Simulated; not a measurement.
Values are calculated unless marked as measured or tabulated.
Fr2+, configuration [Hg] 6p5. Code: a radial shooting solver on a logarithmic mesh with Libxc functionals. Model: Dirac Kohn-Sham, HCTH/407, spin-unpolarised, spherical densities, finite nucleus; open shells fill j = l - 1/2 first; Fermi nuclear charge, rms radius 5.6951 fm.

Spin-orbit splittings of the eigenvalues, e(l+1/2) - e(l-1/2), with zeta = 2 splitting/(2l+1) and mean radii in bohr:

2p: occ. 6; splitting (eV) 2908; zeta (eV) 1939; <r> j=l-1/2 0.05011; <r> j=l+1/2 0.05966
3p: occ. 6; splitting (eV) 660.3; zeta (eV) 440.2; <r> j=l-1/2 0.1506; <r> j=l+1/2 0.1679
3d: occ. 10; splitting (eV) 137.9; zeta (eV) 55.15; <r> j=l-1/2 0.1452; <r> j=l+1/2 0.1504
4p: occ. 6; splitting (eV) 167.4; zeta (eV) 111.6; <r> j=l-1/2 0.3492; <r> j=l+1/2 0.3847
4d: occ. 10; splitting (eV) 31.22; zeta (eV) 12.49; <r> j=l-1/2 0.3844; <r> j=l+1/2 0.3954
4f: occ. 14; splitting (eV) 7.679; zeta (eV) 2.194; <r> j=l-1/2 0.3933; <r> j=l+1/2 0.3990
5p: occ. 6; splitting (eV) 36.04; zeta (eV) 24.03; <r> j=l-1/2 0.7875; <r> j=l+1/2 0.8697
5d: occ. 10; splitting (eV) 5.042; zeta (eV) 2.017; <r> j=l-1/2 1.011; <r> j=l+1/2 1.043
6p: occ. 5; splitting (eV) 5.120; zeta (eV) 3.414; <r> j=l-1/2 1.973; <r> j=l+1/2 2.213

The calculation behind this took 0.2 s (wall time) on one thread (processor not recorded).
